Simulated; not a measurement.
Isomers of C10H10Cl4N2V (doublet), relaxed with PBE-D4/def2-SVP; total energies from the program at PBE0-D4/def2-TZVP.

```csv
isomer,description,energy (Eh)
A,cis-V(py)2Cl4 (C10H10Cl4N2V),-3280.48022
B,trans-V(py)2Cl4 (C10H10Cl4N2V),-3280.48194
```

Single mean-field runs in def2-TZVP are fitted with def2-universal-jkfit.

Problem. Work out the relative energies (1 Eh = 2625.5 kJ/mol) and the Boltzmann populations at 800 K from electronic energies alone (R = 8.314 J/mol/K).

Solution. ΔE: A 4.5, B 0.0 kJ/mol. RT = 6.65 kJ/mol. Factors exp(−ΔE/RT): A 0.508, B 1; sum 1.508. Populations: A 33.7 %, B 66.3 %. Zero-point energy, vibrational entropy and symmetry numbers are left out and can shift these; an error of 4 kJ/mol changes a ratio by a factor of 1.8. Over the other density-functional and correlated levels in def2 sets, the gap between B and A ranges from -4 to 5 kJ/mol.

Cost: of two timed runs behind this (PBE0-D4/def2-TZVP single point; inputs of 27 atoms), the shorter needed 16 s of wall time and the longer 21 s, on one NVIDIA H100 GPU, with 2 threads of AMD EPYC 7R13. The hosts and some GPUs were shared, and the program was a development build.
